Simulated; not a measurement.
Question: The rutherfordium ion Rf2+, configuration [Rn] 5f14 7s1 7p1 (not the ground configuration). All-electron calculation, scalar-relativistic Kohn-Sham, SCAN, spin-unpolarised, spherical densities, finite nucleus; meta-GGA in the generalised Kohn-Sham scheme; Fermi nuclear charge, rms radius 5.95 fm (estimated from 0.836 A^(1/3) + 0.57 fm). Program: a radial shooting solver on a logarithmic mesh with Libxc functionals. Some entries of the table are withheld. Estimate them.

orbital,occ.,eigenvalue (Ry),<r^2> (bohr^2)
1s,2,-11599.79,0.0001811
2s,2,-2283.817,0.002658
2p,6,-1799.465,0.002576
3s,2,-600.9429,0.01711
3p,6,-469.7044,0.01948
3d,10,-376.7800,(1)
4s,2,-165.5909,(2)
4p,6,-122.8760,0.09365
4d,10,-87.29004,(3)
4f,14,-52.34730,0.09414
5s,2,-40.43753,0.3093
5p,6,-26.63321,0.4027
5d,10,-14.17087,0.5346
6s,2,-7.16842,1.468
6p,6,-3.98120,2.341
5f,14,-2.83264,1.045
7s,1,-1.57837,9.008
7p,1,-0.99872,(4)

Answer: 
(1) 3d <r^2> (bohr^2): 0.01647
(2) 4s <r^2> (bohr^2): 0.07709
(3) 4d <r^2> (bohr^2): 0.1012
(4) 7p <r^2> (bohr^2): 15.08

The run behind this took 0.24 s (wall time) on one thread (processor not recorded).
